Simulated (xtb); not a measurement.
The aim was a calculation of C2H6Cd, charge +1, doublet, geometry from GFN2-xTB (such geometries of metal compounds can be far from the true shape) (a state made from the parent by changing its charge; the spin is typed, not shown lowest), atoms displaced at random by about 0.06 Å a coordinate with xtb with GFN2-xTB.

xtb was given this input:
```
$ xtb mol.xyz --gfn 2 --chrg 1 --uhf 1 --opt --cycles 2 --json

# file mol.xyz
9

Cd    -0.08649734    -0.07449872     0.00424018
C      1.69995672     0.32308480    -1.44151822
H      2.36870455    -0.58373449    -1.24680291
H      2.18089429     1.33250053    -1.17813863
H      1.29078001     0.27077997    -2.34963631
C     -1.63696535    -0.25072159     1.30045772
H     -2.06847217    -1.26237104     1.13510563
H     -2.31046411     0.56449160     1.28822706
H     -1.25683527    -0.32372183     2.41666158
```

What the program printed (banner, timings and long lists left out):

```
 Mol. C6AA /au·bohr⁶  :        936.231357
 Mol. C8AA /au·bohr⁸  :      44217.538788
 Mol. α(0) /au        :         51.928050

Wiberg/Mayer (AO) data.
largest (>0.10) Wiberg bond orders for each atom

 ---------------------------------------------------------------------------
     #   Z sym  total        # sym  WBO       # sym  WBO       # sym  WBO
 ---------------------------------------------------------------------------
     1  48 Cd   1.649 --     6 C    0.720     2 C    0.662
     2   6 C    3.711 --     3 H    0.929     4 H    0.929     5 H    0.928
                             1 Cd   0.662     6 C    0.249
     3   1 H    0.978 --     2 C    0.929
     4   1 H    0.978 --     2 C    0.929
     5   1 H    0.978 --     2 C    0.928
     6   6 C    3.762 --     9 H    0.928     7 H    0.926     8 H    0.926
                             1 Cd   0.720     2 C    0.249
     7   1 H    0.978 --     6 C    0.926
     8   1 H    0.978 --     6 C    0.926
     9   1 H    0.977 --     6 C    0.928
 ---------------------------------------------------------------------------

Topologies differ in total number of bonds
Writing topology from bond orders to xtbtopo.mol

molecular dipole:
                 x           y           z       tot (Debye)
 q only:        0.026      -0.010      -0.019
   full:        0.026      -0.021      -0.041       0.134
molecular quadrupole (traceless):
                xx          xy          yy          xz          yz          zz
 q only:        4.826       1.994      -6.199      -9.497      -1.670       1.373
  q+dip:        4.674       1.923      -5.995      -9.193      -1.619       1.322
   full:        3.363       1.387      -4.310      -6.602      -1.165       0.947

optimized geometry written to: xtbopt.xyz

           -------------------------------------------------
          | TOTAL ENERGY               -7.391250490213 Eh   |
          | GRADIENT NORM               0.014740484085 Eh/α |
          | HOMO-LUMO GAP               4.001892190960 eV   |
           -------------------------------------------------

normal termination of xtb
```

Task: Diagnose this run.

Result: --cycles 2 stops the optimiser early. The run doesn't converge: `*** FAILED TO CONVERGE GEOMETRY OPTIMIZATION IN 2 ITERATIONS ***`. Mend: leave the default.
```diff
-$ xtb mol.xyz --gfn 2 --chrg 1 --uhf 1 --opt --cycles 2 --json
+$ xtb mol.xyz --gfn 2 --chrg 1 --uhf 1 --opt --json
```
The mended run converges to -7.39172 Eh.
